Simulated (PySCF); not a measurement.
NMR parameters of Ga(NMe3)H3

Ga(NMe3)H3, C3H12GaN.

Bonds: Ga1-N2, N2-C3, N2-C4, N2-C5. Ga1 carries H15, H16, H17; C3 carries H6, H7, H8; C4 carries H9, H10, H11; C5 carries H12, H13, H14.

GIAO calculations in PySCF on the PBE0-D3(BJ)/def2-SVP structure: isolated species, non-relativistic, equivalent atoms averaged; basis pcSseg-1 (pcSseg-2 on Ga).

**Question.** Give the isotropic shieldings (ppm) with B3LYP, PBE, PBE0.

**Answer.** 
```
                          atoms                       environment  B3LYP    PBE   PBE0
                            Ga1               Ga bonded to N, 3 H   1435   1390   1461
                             N2        nitrogen bonded to 3 C, Ga  213.1  209.3  221.3
                       C3/C4/C5           carbon bonded to N, 3 H  129.7  129.5  135.6
                    H15/H16/H17      hydrogen on a Ga bonded to N  27.04  26.58  26.89
H6/H7/H8/H9/H10/H11/H12/H13/H14  hydrogen on a carbon bonded to N  29.00  28.76  28.89
             HOMO–LUMO gap (eV)                                 –   7.46   5.86   7.89
```

**Question.** And the chemical shifts, against references computed in the same way?

**Answer.** 
```
                          atoms  nucleus, reference  B3LYP   PBE  PBE0
                            Ga1  71Ga, [Ga(H2O)6]3+    363   357   356
                             N2            15N, NH3   50.5  55.8  44.3
                       C3/C4/C5            13C, TMS   49.5  50.5  48.8
                    H15/H16/H17             1H, TMS   4.34  4.61  4.38
H6/H7/H8/H9/H10/H11/H12/H13/H14             1H, TMS   2.38  2.44  2.38
```

**Question.** Which part of the shielding of Ga1 depends on the functional?

**Answer.** Diamagnetic: B3LYP 2642, PBE 2642, PBE0 2642 ppm; paramagnetic: B3LYP -1206, PBE -1252, PBE0 -1181 ppm. The diamagnetic part, set mainly by inner electrons, hardly moves; the paramagnetic part goes with low-lying magnetically allowed excitations and carries the spread.

**Question.** What couplings does PBE/pcJ-1 (pcSseg-1 on Ga) (spin–dipole term only in couplings to heteroatoms) give?

**Answer.** 1J(C3,H6) = 131.5, 1J(N2,C3) = -2.5, 2J(H15,H16) = 15.5, 2J(H6,H7) = -11.0, 2J(N2,H15) = -3.0, 3J(C3,H9) = 5.1 Hz (averaged over equivalent pairs; isotopes 13C, 1H, 15N).

Relativistic effects, spin–orbit coupling among them, are left out; they matter for Ga and for the light atoms bonded to it. Experimental scales use liquid or dissolved standards, which lie at an offset from isolated NH3 (liquid NH3: subtract about 20 ppm).

Wall times with 17 atoms in the input: B3LYP/pcSseg-1 Ga:pcSseg-2 NMR shielding, 74 s; PBE0/pcSseg-1 Ga:pcSseg-2 NMR shielding, 1.7 min; PBE/pcSseg-1 Ga:pcSseg-2 NMR shielding, 1.8 min; PBE/pcJ-1 Ga:pcSseg-1 indirect spin-spin coupling, 2.2 min. They ran on one thread of Intel Xeon at 2.5 GHz. The times give a sense of scale, and aren't a controlled comparison. The hosts were shared with other jobs.
